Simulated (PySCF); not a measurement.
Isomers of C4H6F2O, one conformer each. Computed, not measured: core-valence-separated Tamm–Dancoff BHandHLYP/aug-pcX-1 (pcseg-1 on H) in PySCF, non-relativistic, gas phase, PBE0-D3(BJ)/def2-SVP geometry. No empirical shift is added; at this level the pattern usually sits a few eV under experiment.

P. `FC(F)C1COC1`
Q. `F/C(OC)=C(/C)F`

Main lines, eV (oscillator strength):
1. C K: 286.2 (0.023), 286.6 (0.084), 286.7 (0.028), 286.8 (0.011), 287.3 (0.030); O K: 533.0 (0.011), 533.6 (0.039), 534.1 (0.005), 535.0 (0.016), 535.2 (0.006); F K: 686.5 (0.045), 687.3 (0.030), 687.7 (0.008), 687.8 (0.008), 688.4 (0.016)
2. C K: 285.6 (0.065), 286.3 (0.019), 286.6 (0.031), 286.7 (0.080), 286.7 (0.045); O K: 534.3 (0.019), 534.7 (0.008), 534.9 (0.009), 535.8 (0.003), 536.0 (0.003); F K: 686.0 (0.025), 686.4 (0.020), 686.8 (0.009), 687.0 (0.011), 687.4 (0.013)
Listed: the first five lines at most of each edge with a tenth or more of its strongest line's intensity; roots within 0.03 eV on the same or equivalent atoms are summed. Only the lowest roots were sought, and the top ones are left out.

**Question.** Which spectrum belongs to which isomer?

**Answer.** 1 = P, 2 = Q.
- P: first C line listed at 286.2 eV, hole on the four-membered-ring carbon; first O line listed at 533.0 eV, hole on the cyclic ether oxygen; first F line listed at 686.5 eV, hole on the fluorine of a CF2 group.
- Q: first C line listed at 285.6 eV, hole on the vinylic C–F carbon (1s→π*); first O line listed at 534.3 eV, hole on the ether oxygen; first F line listed at 686.0 eV, hole on the vinyl fluorine.

**Question.** What are the ground-state energies of the isomers at BHandHLYP/aug-pcX-1 (pcseg-1 on H), relative to the lowest?

**Answer.** P 0.0, Q 12.6 kJ/mol (electronic energies on these geometries, no dispersion or zero-point terms).

Of two timed runs behind this (inputs of 13 atoms), the shorter took 65 s of wall time and the longer 70 s, on one thread of Intel Xeon at 2.5 GHz (where recorded). Some hosts were shared, so the times are rough.
